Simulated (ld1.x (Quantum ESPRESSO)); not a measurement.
Pseudopotential generation for scandium: TM, PBEsol, non-relativistic.

ld1.x (Quantum ESPRESSO) 7.5 input, shortened:

```
&input
   title='Sc', zed=21., rel=0, dft='PBESOL', iswitch=3,
   config='[Ar] 3d1 4s1 4p0'
 /
 &inputp
   pseudotype=2, tm=.true., lloc=-1, rcloc=2.10,
   nlcc=.true., new_core_ps=.true., rcore=0.70
 /
3
3S  1  0   2.00   0.00  1.00  1.00  0.0
3P  2  1   6.00   0.00  0.95  0.95  0.0
3D  3  2   1.00   0.00  2.50  2.50  0.0
 &test
   configts(1)='3s2 3p6 3d1 4s1 4p0'
 /
```

Occupied shells without a wave of their own: 4s. They enter only through the test configuration that unscreens the potential, and ld1.x also counts them in the model core charge.

All-electron outer shells of the reference configuration (PBEsol, non-relativistic, ld1.x):

| shell | level (eV) | outermost node (bohr) | outermost maximum (bohr) |
| --- | --- | --- | --- |
| 2p | -394.42 | – | 0.23 |
| 3s | -61.26 | 0.43 | 0.93 |
| 3p | -40.52 | 0.39 | 0.97 |
| 3d | -10.11 | – | 1.08 |
| 4s | -9.66 | 1.33 | 2.95 |
| 4p | -6.30 | 1.48 | 3.55 |

Calculated quality:

| Property | Result |
| --- | --- |
| Cutoffs needed | 110 Ry and 200 Ry (the cutoffs (Ry, on a coarse ladder) from which the occupation-weighted sum of valence levels, in a spherical-Bessel basis at the reference potential, stays within 10 and 1 mRy of its value at 400 Ry) |
| Ghost test | no extra level below or beside the all-electron valence levels (s, p, d, f tested) (spherical-Bessel basis up to 400 Ry, 20 bohr box) |
| Largest excitation error | -3187 meV (all-electron minus pseudo) for 3s2 3p6 3d0 4s0 4p0, out of 7 test configurations |

The potential misses its own reference levels by up to 1.2 eV, so it is not fit for use. ld1.x takes every shell without a wave as core, so the model core holds the 4s electrons as well and exchange and correlation see them twice. This cancels in the reference configuration, but the file is broken for other ones, and its errors say nothing about a proper core correction.

Generation and tests took about 1.3 s on one core of a shared server CPU.
